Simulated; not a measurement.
Pa LX, configuration [Ar] 3d10 4s2 4p2.

Method: Dirac Kohn-Sham, LB94 model potential, spin-unpolarised, spherical densities, finite nucleus; open shells fill j = l - 1/2 first; Fermi nuclear charge, rms radius 5.6995 fm; computed with a radial shooting solver on a logarithmic mesh with Libxc functionals.

Energy parts (eV):
part                   energy
kinetic             825515.77
electron-nucleus  -1592318.17
Hartree             111319.27
(The LB94 potential has no energy functional, so no total or exchange-correlation energy is given.)

Orbitals (lengths in bohr, moments of r in powers of bohr; <r^-3> diverges for s and p1/2; r(max) is where P^2 peaks):
orbital  occ.  eigenvalue (eV)    r(max)  <r^-3>  <1/r>  small-component weight
1s1/2       2        -116509.1  0.008284       -  120.2                1.24e-01
2s1/2       2        -24523.26   0.04928       -  30.40                2.93e-02
2p1/2       2        -23815.33   0.03520       -  30.41                2.95e-02
2p3/2       4        -20150.15   0.04402   34300  22.59                2.51e-02
3s1/2       2        -8619.156    0.1380       -  11.26                1.03e-02
3p1/2       2        -8299.339    0.1276       -  11.19                1.03e-02
3p3/2       4        -7426.385    0.1446    8831  9.123                9.08e-03
3d3/2       4        -6922.653    0.1108    1579  9.013                8.93e-03
3d5/2       6        -6741.099    0.1154    1224  8.591                8.62e-03
4s1/2       2        -4240.395    0.2899       -  5.471                4.76e-03
4p1/2       2        -4100.434    0.2835       -  5.409                4.71e-03
4p3/2       0        -3795.954    0.3097    3197  4.675                4.29e-03

The highest occupied level is 4p1/2 at -4100.4 eV. Summed over all electrons, <r^2> = 0.8284 bohr^2, which gives a Langevin (diamagnetic) susceptibility term of -0.656 x 10^-6 cm^3/mol.

Run time: the run behind this needed 0.09 s on one thread (processor not recorded).
